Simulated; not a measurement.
All-electron atom: Am LXXIV in [Ar] 3d3 4d1 (not the ground configuration).

All-electron calculation, scalar-relativistic Kohn-Sham, r2SCAN, spin-polarised, spherical densities, finite nucleus; open shells are filled with parallel spins first (spin-orbit coupling, left out, can overturn this in heavy ions); meta-GGA in the generalised Kohn-Sham scheme; Fermi nuclear charge, rms radius 5.9048 fm. Program: a radial shooting solver on a logarithmic mesh with Libxc functionals.

Energy parts (eV):
part                       energy
total                  -658434.79
kinetic                 811614.78
electron-nucleus      -1533358.16
Hartree                  70793.74
exchange-correlation     -7485.16

Orbitals (lengths in bohr, moments of r in powers of bohr):
orbital,occ.,eigenvalue (eV),<r^4>,<r>
1s up,1,-131510.1,1.649e-07,0.01301
1s down,1,-131510.1,1.649e-07,0.01301
2s up,1,-29637.95,0.00002161,0.05430
2s down,1,-29607.12,0.00002154,0.05425
2p up,3,-25402.69,0.00002008,0.05094
2p down,3,-25376.12,0.00001999,0.05089
3s up,1,-11320.71,0.0006413,0.1349
3s down,1,-11285.73,0.0006443,0.1351
3p up,3,-10114.38,0.0007353,0.1376
3p down,3,-10079.59,0.0007383,0.1378
3d up,3,-9254.480,0.0005176,0.1235
3d down,0,-9208.078,0.0005213,0.1238
4d up,1,-4993.145,0.008627,0.2599
4d down,0,-4944.469,0.008708,0.2601

The highest occupied level is 4d up at -4993.1 eV. The configuration is held as typed, so some empty levels lie below it. The electron density at the nucleus is 8.694e+06 e/bohr^3 (large components only). The spin density at the nucleus is -282 e/bohr^3 (1s -30, 2s -1115, 3s 863). The density falls to 0.001 e/bohr^3 at r = 0.65 bohr. Spin moment in Bohr magnetons: 4.

The calculation behind this took 0.12 s on one thread (processor not recorded).
